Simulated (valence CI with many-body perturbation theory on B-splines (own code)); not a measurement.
# Ds²⁸⁺: electric-dipole lines

Level of theory: configuration interaction combined with many-body perturbation theory (CI+MBPT): four valence electrons over a frozen Dirac-Fock core [Xe] 4f14 5d10, radial functions for each j: 8 s, 8 p, 9 d, 9 f, 6 g, 3 h, 2 i, with the one-electron correlation potential Σ1 (screened to all orders), the two-electron term Σ2, the three-electron term Σ3, Breit, model QED; selected single and double excitations, second order for the rest, scaled by the run's own slope (own B-spline code, finite nucleus).

The last digits are not significant, and no measured levels were compared; by estimate large intervals hold to a few tenths of a per cent, small ones and those within an open d or f shell to about a per cent. Core correlation moves these levels by up to 20000 cm⁻¹, and in measured spectra 5 to 20 % of such shifts remained as error; rates that hang on mixing are uncertain with them. The start configuration was taken from a lighter ion of the sequence.

Lines 51 to 100 of 202 in falling wavelength, among levels below 133660 cm⁻¹, chosen from the strongest by gf and those to the six lowest levels. Wavelengths and rates use the calculated energies. Electric multipoles are in the length gauge, E1 and E2 with the static RPA response of the core. Weak lines are less certain than strong ones. Lines between different terms over intervals too small for the method are left out, as are lines whose strength nearly cancels. Where a level lies close to another of its J and parity, the split of strength between their lines is uncertain. The highest levels of a list are the least certain.

Levels are named by their leading jj configuration (3d3/2^4 stands for four electrons in 3d with j = 3/2), which in mixed levels can hold well under half, so a name can repeat and another be missing. Letters in brackets count levels of one name in rising energy.

```
λ vac (nm)                       Upper                       Lower   A (s⁻¹)  S (a.u.) with core polarisation  S without
     385.4   (5f5/2^2 5f7/2^2) J=2 [b]  (5f5/2^2 5f7/2 6s) J=3 [b]  3.63e+02                         5.13e-05   7.60e-05
     380.9  (5f5/2^2 5f7/2 6s) J=2 [d]     (5f5/2^3 5f7/2) J=1 [b]  1.95e+02                         2.65e-05   3.80e-05
     380.1  (5f5/2^2 5f7/2 6s) J=7 [a]         (5f5/2^3 5f7/2) J=7  8.12e+01                         3.30e-05   4.97e-05
     379.4     (5f5/2^3 5f7/2) J=2 [c]  (5f5/2^2 5f7/2 6s) J=3 [a]  1.25e+03                         1.68e-04   2.41e-04
     375.3  (5f5/2^2 5f7/2 6s) J=6 [a]     (5f5/2^3 5f7/2) J=5 [a]  3.55e-01                         1.20e-07   1.74e-07
     374.8            (5f5/2^3 6s) J=5               (5f5/2^4) J=4  6.68e+01                         1.91e-05   2.77e-05
     367.4          (5f5/2^2 6s^2) J=2            (5f5/2^3 6s) J=3  1.72e+03                         2.10e-04   3.09e-04
     352.7        (5f5/2^3 6s) J=2 [a]               (5f5/2^4) J=2  6.81e+03                         7.38e-04   1.09e-03
     352.7  (5f5/2^2 5f7/2 6s) J=3 [d]     (5f5/2^3 5f7/2) J=4 [b]  1.80e+03                         2.72e-04   4.07e-04
     351.8  (5f5/2^2 5f7/2 6s) J=4 [a]     (5f5/2^3 5f7/2) J=4 [a]  1.51e+02                         2.92e-05   4.39e-05
     346.8     (5f5/2^3 5f7/2) J=5 [c]  (5f5/2^2 5f7/2 6s) J=4 [a]  5.92e+02                         1.34e-04   1.95e-04
     341.0       (5f5/2^2 5f7/2^2) J=6  (5f5/2^2 5f7/2 6s) J=5 [a]  1.52e+02                         3.87e-05   5.72e-05
     340.6  (5f5/2^2 5f7/2 6s) J=5 [a]     (5f5/2^3 5f7/2) J=5 [a]  2.63e+00                         5.65e-07   8.17e-07
     335.5  (5f5/2^2 5f7/2 6s) J=3 [d]          (5f5/2^2 6s^2) J=2  4.46e+02                         5.82e-05   8.39e-05
     323.0       (5f5/2^2 5f7/2^2) J=5  (5f5/2^2 5f7/2 6s) J=5 [b]  3.96e+02                         7.24e-05   1.09e-04
     321.9     (5f5/2^3 5f7/2) J=3 [c]  (5f5/2^2 5f7/2 6s) J=4 [a]  2.49e+02                         2.87e-05   4.00e-05
     321.1     (5f5/2^3 5f7/2) J=5 [a]            (5f5/2^3 6s) J=4  1.21e-01                         2.17e-08   2.80e-08
     321.0  (5f5/2^2 5f7/2 6s) J=7 [a]     (5f5/2^3 5f7/2) J=6 [a]  3.17e+02                         7.75e-05   1.14e-04
     315.7     (5f5/2^3 5f7/2) J=4 [a]            (5f5/2^3 6s) J=5  9.30e+01                         1.30e-05   1.83e-05
     314.0  (5f5/2^2 5f7/2 6s) J=4 [b]     (5f5/2^3 5f7/2) J=3 [b]  2.16e+02                         2.97e-05   4.42e-05
     309.6  (5f5/2^2 5f7/2 6s) J=2 [b]     (5f5/2^3 5f7/2) J=3 [b]  1.32e+03                         9.63e-05   1.42e-04
     309.3  (5f5/2^2 5f7/2 6s) J=1 [a]     (5f5/2^3 5f7/2) J=2 [a]  3.51e+03                         1.54e-04   2.23e-04
     306.6  (5f5/2^2 5f7/2 6s) J=3 [a]     (5f5/2^3 5f7/2) J=4 [a]  8.87e+02                         8.83e-05   1.30e-04
     301.9     (5f5/2^3 5f7/2) J=2 [b]            (5f5/2^3 6s) J=1  4.31e+02                         2.92e-05   4.37e-05
     301.7  (5f5/2^2 5f7/2 6s) J=6 [b]         (5f5/2^3 5f7/2) J=7  5.08e+02                         8.94e-05   1.35e-04
     293.9       (5f5/2^2 5f7/2^2) J=4  (5f5/2^2 5f7/2 6s) J=4 [a]  2.29e+02                         2.58e-05   3.77e-05
     293.7  (5f5/2^2 5f7/2 6s) J=5 [b]     (5f5/2^3 5f7/2) J=4 [a]  4.21e+02                         5.79e-05   8.31e-05
     291.7  (5f5/2^2 5f7/2 6s) J=2 [b]     (5f5/2^3 5f7/2) J=2 [a]  6.71e+02                         4.11e-05   6.21e-05
     290.4  (5f5/2^2 5f7/2 6s) J=3 [b]     (5f5/2^3 5f7/2) J=3 [b]  4.59e+03                         3.89e-04   5.74e-04
     290.0  (5f5/2^2 5f7/2 6s) J=5 [d]     (5f5/2^3 5f7/2) J=4 [b]  7.45e+03                         9.85e-04   1.45e-03
     286.7  (5f5/2^2 5f7/2 6s) J=1 [c]          (5f5/2^2 6s^2) J=2  5.75e+03                         2.01e-04   2.95e-04
     285.2  (5f5/2^2 5f7/2 6s) J=6 [c]     (5f5/2^3 5f7/2) J=5 [b]  8.79e+03                         1.31e-03   1.93e-03
     283.9  (5f5/2^2 5f7/2 6s) J=2 [b]     (5f5/2^3 5f7/2) J=3 [a]  4.41e+03                         2.49e-04   3.66e-04
     282.3  (5f5/2^2 5f7/2 6s) J=5 [c]     (5f5/2^3 5f7/2) J=5 [b]  3.78e+03                         4.62e-04   6.78e-04
     280.2  (5f5/2^2 5f7/2 6s) J=4 [c]     (5f5/2^3 5f7/2) J=3 [b]  2.31e+03                         2.26e-04   3.29e-04
     279.6  (5f5/2^2 5f7/2 6s) J=3 [c]     (5f5/2^3 5f7/2) J=2 [b]  4.67e+02                         3.53e-05   5.27e-05
     270.3     (5f5/2^3 5f7/2) J=6 [a]            (5f5/2^3 6s) J=5  1.57e+01                         1.99e-06   3.05e-06
     268.3      (5f5/2^2 5f7/2 6s) J=8         (5f5/2^3 5f7/2) J=8  3.91e+03                         6.33e-04   9.31e-04
     267.8  (5f5/2^2 5f7/2 6s) J=3 [b]     (5f5/2^3 5f7/2) J=3 [a]  9.92e+02                         6.58e-05   9.88e-05
     263.2  (5f5/2^2 5f7/2 6s) J=6 [b]     (5f5/2^3 5f7/2) J=6 [a]  4.28e+02                         5.01e-05   7.48e-05
     262.8     (5f5/2^3 5f7/2) J=6 [b]  (5f5/2^2 5f7/2 6s) J=5 [a]  4.34e+03                         5.05e-04   7.39e-04
     259.0  (5f5/2^2 5f7/2 6s) J=4 [c]     (5f5/2^3 5f7/2) J=3 [a]  3.06e+03                         2.36e-04   3.41e-04
     257.9        (5f5/2^3 6s) J=2 [b]               (5f5/2^4) J=2  1.10e+03                         4.65e-05   7.14e-05
     254.5  (5f5/2^2 5f7/2 6s) J=2 [c]     (5f5/2^3 5f7/2) J=2 [b]  2.64e+03                         1.08e-04   1.57e-04
     251.9  (5f5/2^2 5f7/2 6s) J=1 [a]     (5f5/2^3 5f7/2) J=1 [a]  9.34e+02                         2.21e-05   3.20e-05
     248.6   (5f5/2^2 5f7/2^2) J=2 [b]  (5f5/2^2 5f7/2 6s) J=3 [a]  8.19e+02                         3.11e-05   4.55e-05
     247.4      (5f5/2^2 5f7/2 6s) J=8         (5f5/2^3 5f7/2) J=7  2.01e+03                         2.56e-04   3.75e-04
     245.3     (5f5/2^3 5f7/2) J=6 [b]  (5f5/2^2 5f7/2 6s) J=6 [a]  1.84e+03                         1.74e-04   2.60e-04
     244.7  (5f5/2^2 5f7/2 6s) J=4 [a]     (5f5/2^3 5f7/2) J=5 [a]  3.82e+02                         2.48e-05   3.63e-05
     242.9  (5f5/2^2 5f7/2 6s) J=5 [c]          (5f5/2^2 6s^2) J=4  1.30e+03                         1.01e-04   1.50e-04
```

Time and hardware: the run behind this took 8.1 min of wall time on one thread of Intel Xeon at 2.3 GHz. The host was shared, so the time is rough.
